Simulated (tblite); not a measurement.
C₅H₇F₃N₂.
Numbering: `[CH2:1]=[N:2]/[N:3]=[C:4](\[CH2:5][CH3:6])[C:7]([F:8])([F:9])[F:10]` (hydrogens: H11, H12 on C1; H13, H14 on C5; H15, H16, H17 on C6)

Computed geometry: GFN2-xTB, gas phase.

(1) List the bond lengths, angles and torsions at this level.

Results:

(1) 
```json
{"bond": "C1=N2", "length (bohr)": "2.378", "order": "double"}
{"bond": "N2–N3", "length (bohr)": "2.380", "order": "single"}
{"bond": "N3=C4", "length (bohr)": "2.399", "order": "double"}
{"bond": "C4–C5", "length (bohr)": "2.843", "order": "single"}
{"bond": "C5–C6", "length (bohr)": "2.894", "order": "single"}
{"bond": "C4–C7", "length (bohr)": "2.843", "order": "single"}
{"bond": "C7–F8", "length (bohr)": "2.521", "order": "single"}
{"bond": "C7–F9, C7–F10", "length (bohr)": "2.547", "order": "single"}
{"bond": "C1–H11", "length (bohr)": "2.052", "order": "single"}
{"bond": "C1–H12", "length (bohr)": "2.035", "order": "single"}
{"bond": "C5–H13, C5–H14", "length (bohr)": "2.064", "order": "single"}
{"bond": "C6–H15, C6–H16, C6–H17", "length (bohr)": "2.054", "order": "single"}
```

Bonds in one row agree within 0.02 bohr and their mean is given. Orders are formal, as drawn. A selection of angles:
```json
{"angle": "C1–N2–N3", "degrees": "134.1"}
{"angle": "N2–N3–C4", "degrees": "132.2"}
{"angle": "N3–C4–C5", "degrees": "126.6"}
{"angle": "N3–C4–C7", "degrees": "116.2"}
{"angle": "C5–C4–C7", "degrees": "117.1"}
{"angle": "C4–C5–C6", "degrees": "111.5"}
{"angle": "C4–C7–F8", "degrees": "113.4"}
{"angle": "C4–C7–F9", "degrees": "111.8"}
{"angle": "F8–C7–F9", "degrees": "106.8"}
{"angle": "F9–C7–F10", "degrees": "105.5"}
```

Dihedral angles: C1–N2–N3–C4 -106° (anticlinal); N2–N3–C4–C5 13° (synperiplanar); N3–C4–C5–C6 90°; N3–C4–C7–F8 -5° (synperiplanar). The mirror-image conformer, all signs reversed, is as good.

The C–C distances run from 1.505 Å (C4–C7, drawn single) to 1.532 Å (C5–C6, drawn single), a spread of 0.027 Å. Of the pairs four or more bonds apart, F10···H16 is among the closest relative to their van der Waals radii: 2.55 Å, 95 % of the sum of Bondi's values.

Point group: C1 (no symmetry element, even within 0.4 Å). Its GFN2-xTB frequencies are all real (lowest 21 cm⁻¹). One conformer, not necessarily the lowest. 3 starts were optimised and ended at 0.00, 0.08 and 0.09 kcal/mol (GFN2-xTB); the lowest of these is shown.

Wall time of the runs with 17 atoms in the input: GFN2-xTB harmonic vibrations run, 0.45 s; GFN2-xTB geometry optimisation, 0.59 s. They ran on one thread of Arm Neoverse V2. This isn't a like-for-like benchmark. The hosts were shared with other jobs.
